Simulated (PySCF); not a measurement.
## How methods differ on the fine-structure interval of Mt⁷⁸⁺

Mt⁷⁸⁺ [Ar] 3d10 4s2 4p1 [4p1/2^1, M_J = 1/2] → Mt⁷⁸⁺ [Ar] 3d10 4s2 4p1 [4p3/2^1, M_J = 3/2], as a difference of total energies. Calculation: PySCF 2.14, in an uncontracted even-tempered set (15 s from 18 bohr⁻², ratio 2.8; 14 p from 23 bohr⁻², ratio 2.8; 8 d from 41 bohr⁻², ratio 2.8; 4 f from 91 bohr⁻², ratio 3); the two-component X2C-1e Hamiltonian. Correlated levels: [Ne] frozen; the 60 highest virtual spinors dropped. "Screened" scales the spin-orbit matrix elements by Boettger's factors to mimic the two-electron term; Breit and QED terms are absent.

```json
{"method": "GHF (screened spin-orbit)", "fine-structure interval (cm⁻¹)": "6548600"}
{"method": "GMP2 (screened spin-orbit)", "fine-structure interval (cm⁻¹)": "6543500"}
{"method": "GHF (bare spin-orbit)", "fine-structure interval (cm⁻¹)": "6714500"}
```
